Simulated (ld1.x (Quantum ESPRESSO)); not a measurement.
**Scattering properties, TM semilocal potential for germanium (Ge)**

```
Element                 : Ge (Z = 32)
Generator               : ld1.x (Quantum ESPRESSO) 7.5
Type                    : norm-conserving Troullier–Martins (semilocal form)
Functional              : PBEsol
Relativity              : scalar-relativistic
Frozen core             : [Ne]
Valence charge          : 22
Reference configuration : 3s2 3p6 3d10 4s2 4p1.75 (charge +0.25)
Partial waves           : 3p (bound): rc 0.85 bohr; 3d (bound): rc 1.25 bohr; 3s (bound): rc 0.95 bohr
Local potential         : the s channel
Core correction         : Bessel-smoothed model core inside 0.40 bohr
```

Occupied shells without a wave of their own: 4p, 4s. They enter only through the test configuration that unscreens the potential, and ld1.x also counts them in the model core charge.

The phase is arctan(r·u′/u) with u = r·R(r), unwrapped; energies in Ry, scanned from -15 to 5 Ry. A pole is an energy at which the radial function vanishes at the test radius. The pseudo phase is shifted by a multiple of π to meet the all-electron one at the reference energy, and phase errors are pseudo minus all-electron; the curves can meet again beyond the range given. Levels narrower than the energy grid can be missing from the lists of poles.

Question: For each channel, where are the poles, and over which energies does the pseudopotential scatter like the atom?

Answer:

```tsv
channel	radius (bohr)	reference energy (Ry)	poles, all-electron	poles, pseudo	unbroken range about the reference energy with phases within 0.05 rad	phase error 1 Ry above the reference energy (rad)
s	1.35	-12.51	-12.17	-12.17	below -2.8	-0.001
p	1.35	-8.63	-8.15	-8.15	below 2.6	-0.000
d	1.35	-2.30	-1.44	-1.39	below 1.3	+0.013
```

The potential misses its own reference levels by up to 1.6 eV, so it is not fit for use. ld1.x takes every shell without a wave as core, so the model core holds the 4p, 4s electrons as well and exchange and correlation see them twice. This cancels in the reference configuration, but the file is broken for other ones, and its errors say nothing about a proper core correction.

Phases in the d channel:

```
E (Ry)  all-electron  pseudo
-15.00         1.377   1.379
-14.52         1.373   1.376
-14.04         1.370   1.373
-13.56         1.366   1.369
-13.08         1.362   1.365
-12.60         1.358   1.361
-12.12         1.353   1.357
-11.64         1.348   1.352
-11.16         1.343   1.347
-10.68         1.337   1.341
-10.20         1.331   1.336
 -9.72         1.324   1.329
 -9.24         1.316   1.322
 -8.76         1.308   1.314
 -8.28         1.299   1.305
 -7.80         1.288   1.295
 -7.32         1.276   1.284
 -6.84         1.261   1.270
 -6.36         1.244   1.254
 -5.88         1.222   1.234
 -5.40         1.195   1.208
 -4.92         1.158   1.173
 -4.44         1.103   1.121
 -3.96         1.014   1.036
 -3.48         0.837   0.865
 -3.00         0.356   0.392
 -2.52        -0.740  -0.735
 -2.04        -1.329  -1.326
 -1.56        -1.538  -1.529
 -1.08        -1.643  -1.627
 -0.60        -1.708  -1.688
 -0.12        -1.758  -1.731
  0.36        -1.799  -1.766
  0.84        -1.836  -1.796
  1.32        -1.873  -1.824
  1.80        -1.911  -1.851
  2.28        -1.953  -1.878
  2.76        -2.001  -1.907
  3.24        -2.057  -1.938
  3.72        -2.126  -1.972
  4.20        -2.212  -2.011
  4.68        -2.325  -2.056
```

Cost: the run behind this took 1.9 s on one thread (processor not recorded).
